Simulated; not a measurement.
The numbers below are computed, except where a source is named.
Species: Bk88+. Configuration: [He] 2s2 2p5.

Level of theory: scalar-relativistic Kohn-Sham, LB94 model potential, spin-polarised, spherical densities, finite nucleus; open shells are filled with parallel spins first (spin-orbit coupling, left out, can overturn this in heavy ions); Fermi nuclear charge, rms radius 5.82 fm (estimated from 0.836 A^(1/3) + 0.57 fm) (a radial shooting solver on a logarithmic mesh with Libxc functionals).

Energy parts (hartree):
| part | energy |
|---|---|
| kinetic | 25187.2393 |
| electron-nucleus | -45358.2222 |
| Hartree | 956.6878 |
(The LB94 potential has no energy functional, so no total or exchange-correlation energy is given.)

Orbitals (lengths in bohr, moments of r in powers of bohr; <r^-3> diverges for s and p1/2):
\begin{tabular}{lrrr}
orbital & occ. & eigenvalue (hartree) & <r^-3> \\ \hline
1s up & 1 & -5239.615 & - \\
1s down & 1 & -5239.722 & - \\
2s up & 1 & -1276.868 & - \\
2s down & 1 & -1275.725 & - \\
2p up & 3 & -1106.545 & 62570 \\
2p down & 2 & -1105.401 & 62580 \\
\end{tabular}

The highest occupied level is 2p down at -30079 eV. For comparison, the ionisation energy in NIST's Atomic Spectra Database is 28800 eV (theoretical). In exact Kohn-Sham theory the highest level is minus the ionisation energy, but local and semilocal functionals leave it too shallow, through self-interaction and a potential that decays too fast; potentials with the right tail come closer. Summed over all electrons, <r^2> = 0.02150 bohr^2, which gives a Langevin (diamagnetic) susceptibility term of -0.017 x 10^-6 cm^3/mol. The density falls to 0.001 e/bohr^3 at r = 0.24 bohr.

The run behind this took 0.11 s (wall time) on one thread (processor not recorded).
